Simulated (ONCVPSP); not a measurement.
## Plane-wave convergence, ONCV potential for Yb (Z = 70)

ytterbium (Yb), optimised norm-conserving Vanderbilt (ONCV), made with ONCVPSP 4.0.1 (LDA (Perdew-Zunger), scalar-relativistic). Core [Kr] 4d10 4f13, reference 5s2 5p6 5d1 6s2. Waves: 5s+6s: rc 1.65 bohr, ncon 4, nbas 7, qcut 8 1/bohr, 2 projectors; 5p: rc 1.80 bohr, ncon 4, nbas 7, qcut 7.4 1/bohr, 2 projectors, debl 0.5 Ha; 5d: rc 3.40 bohr, ncon 3, nbas 8, qcut 4.4 1/bohr, 2 projectors, debl 2.3 Ha. Local part: polynomial inside 1.30 bohr (lpopt 5, dvloc0 4 Ha). Core correction: Teter function, fcfact 3.25, rcfact 1.35.

In the p channel the program set the typed energies aside and used -1.144, 0.250 Ha.

Task: For each optimised wave give the share of its norm inside rc, the residual kinetic energy above qcut (Ha) and the cutoffs (Ha) for errors of 10, 1, 0.1 and 0.01 mHa per electron.

Result:

| wave | norm inside rc | residual KE | 10 mHa | 1 mHa | 0.1 mHa | 0.01 mHa |
| --- | --- | --- | --- | --- | --- | --- |
| 5s | 0.875 | 6.9e-07 | 17.2 | 21.9 | 25.5 | 28.7 |
| 6s | 0.040 | 3.1e-07 | 12.8 | 19.0 | 23.8 | 27.5 |
| 5p | 0.803 | 1.9e-06 | 7.8 | 18.1 | 22.0 | 25.4 |
| p projector 2 | 0.092 | 2.7e-06 | 6.2 | 16.6 | 21.8 | 25.6 |
| 5d | 0.720 | 4.3e-07 | 4.9 | 6.4 | 7.6 | 8.6 |
| d projector 2 | 0.244 | 1.7e-04 | 7.1 | 8.8 | 10.6 | 30.0 |

The occupied waves need 22 Ha and 25 Ha for 1 and 0.1 mHa. 1 of 4 tests not solved or not reliable.

The ONCVPSP run behind this took 4.6 s (wall time) on one thread (processor not recorded).
